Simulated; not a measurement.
Correlation energies from several functionals, in hartree. Species: B3+ [He]; Mn [Ar] 3d5 4s2; P [Ne] 3s2 3p3; Pt55+ [Ar] 3d5; Ge22+ [Ne]. Method: non-relativistic Kohn-Sham, PBE, spin-polarised, spherical densities, point nucleus; computed with a radial shooting solver on a logarithmic mesh with Libxc functionals. Every spin shell is full or empty, so the densities are truly spherical. Functionals are evaluated on that one density, not self-consistently.

functional,B3+,Mn,P,Pt55+,Ge22+
PW92,-0.16252,-2.0527,-1.1127,-2.9567,-1.1599
VWN5,-0.16340,-2.0627,-1.1184,-2.9657,-1.1645
PZ,-0.16183,-2.0420,-1.1079,-2.9497,-1.1621
Chachiyo,-0.15938,-2.0124,-1.0902,-2.9218,-1.1500
PBE,-0.046365,-1.0422,-0.52490,-1.2281,-0.43391
PBEsol,-0.059417,-1.2050,-0.61603,-1.4334,-0.51824
P86,-0.052683,-1.1917,-0.59554,-1.7594,-0.62763
PW91,-0.055216,-1.1376,-0.57626,-1.4395,-0.51386
AM05,-0.14164,-1.8799,-1.0070,-2.7343,-1.0509
OP (B88),-0.069175,-1.0370,-0.54324,-1.2322,-0.49754
TPSS,-0.047363,-1.0469,-0.53001,-1.2333,-0.43775
revTPSS,-0.049735,-1.0688,-0.54490,-1.2427,-0.44403
SCAN,-0.042301,-1.0584,-0.52345,-1.2318,-0.42296
B95,-0.060212,-1.2340,-0.60086,-1.8708,-0.63086
Tao-Mo,-0.032182,-0.98264,-0.47855,-1.1763,-0.39861

Run times: 5 timed runs behind this needed 0.11 to 0.24 s of wall time each (median 0.19 s), on one thread (processor not recorded).
